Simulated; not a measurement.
Reactions of CH$_{4}$O$_{3}$Si, SMILES `O=C[SiH](O)O`.

Computed with an electronic-structure code on PBE0-D4/def2-TZVP structures; ΔE is electronic, products minus reactants. CCSD(T)/CBS is the MP2 limit (def2-TZVPP, def2-QZVPP) plus CCSD(T) − MP2 in def2-TZVPP, frozen cores. This one scheme is used for every species. DFT in def2-TZVPP. Each species was taken in one conformer, which may not be the lowest.

| reaction | PBE0-D4 (kJ/mol) | CCSD(T)/CBS(def2) (kJ/mol) |
| --- | --- | --- |
| `O=C[SiH](O)O` + CH₄ → `C[SiH](O)C=O` + H₂O | 102 | 107 |
| `O=C[SiH](O)O` → `C=O` + `O[Si]O` | 126 | 120 |
| `O=C[SiH](O)O` + `N[SiH](Cl)Cl` → `O[SiH](O)N[SiH](Cl)Cl` + `C=O` | -89 | -94 |
| `O=C[SiH](O)O` + `CC(N)S` → `NC(S)CC=O` + `O[SiH2]O` | -5 | -3 |
| `O=C[SiH](O)O` + `S[SiH2]Cl` → `O[SiH](O)S[SiH2]Cl` + `C=O` | -89 | -87 |
| `O=C[SiH](O)O` + H₂S → `O=C[SiH](O)S` + H₂O | 32 | 40 |
| `O=C[SiH](O)O` → `O[SiH]1OCO1` | -84 | -77 |
| `O=C[SiH](O)O` + `CF` → `O=C[SiH](O)CF` + H₂O | 120 | 126 |
| `O=C[SiH](O)O` → `O=C(O)O[SiH3]` | 48 | 74 |

Largest T1 diagnostic: 0.015, for `C=O`.

Wall times of runs on species here: PBE0-D4/def2-TZVP vibrational analysis (15 runs), 0.8 s to 5.3 min each. They ran on 2 to 4 threads of various AMD EPYC, Arm Neoverse and Intel Xeon processors (where recorded), plus one NVIDIA H100 GPU for one of the runs. Some shared hosts and GPUs; development build.
